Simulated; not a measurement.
Fm32+, 68 electrons, occupied as [Xe] 4f12 6s2 (not the ground configuration).

All-electron calculation, Dirac Kohn-Sham, LDA (Slater exchange, Perdew-Wang correlation), spin-unpolarised, spherical densities, finite nucleus; open shells fill j = l - 1/2 first; Fermi nuclear charge, rms radius 5.89 fm (estimated from 0.836 A^(1/3) + 0.57 fm). Program: a radial shooting solver on a logarithmic mesh with Libxc functionals.

Energy parts (hartree):
total: -34361.6201
kinetic: 44372.1948
electron-nucleus: -88187.4694
Hartree: 9952.1570
exchange-correlation: -498.5024

Orbitals (lengths in bohr, moments of r in powers of bohr):
orbital	occ.	eigenvalue (hartree)	<r>	<1/r>	small-component weight
1s1/2	2	-5258.442	0.01202	143.3	1.55e-01
2s1/2	2	-1046.204	0.04951	36.99	3.72e-02
2p1/2	2	-1014.882	0.03952	37.08	3.75e-02
2p3/2	4	-800.2906	0.05089	25.11	3.05e-02
3s1/2	2	-299.3330	0.1293	13.33	1.30e-02
3p1/2	2	-284.6728	0.1207	13.27	1.30e-02
3p3/2	4	-233.9907	0.1409	10.09	1.09e-02
3d3/2	4	-210.8548	0.1209	9.994	1.08e-02
3d5/2	6	-201.0950	0.1267	9.413	1.03e-02
4s1/2	2	-106.2547	0.2762	5.802	4.98e-03
4p1/2	2	-99.41508	0.2725	5.706	4.90e-03
4p3/2	4	-85.17827	0.3093	4.616	4.12e-03
4d3/2	4	-74.36713	0.3011	4.459	3.92e-03
4d5/2	6	-71.78546	0.3114	4.256	3.74e-03
4f5/2	6	-57.69952	0.2897	4.044	3.42e-03
4f7/2	6	-56.95589	0.2944	3.969	3.35e-03
5s1/2	2	-48.94311	0.5278	2.848	2.03e-03
5p1/2	2	-45.90742	0.5355	2.768	1.96e-03
5p3/2	4	-41.30200	0.5917	2.374	1.72e-03
6s1/2	2	-28.12863	0.8834	1.662	1.05e-03

The highest occupied level is 6s1/2 at -765.42 eV. The density falls to 0.001 e/bohr^3 at r = 1.69 bohr.

The run behind this needed 0.17 s on one thread of Arm Neoverse N1. The host was shared, so the time is rough.
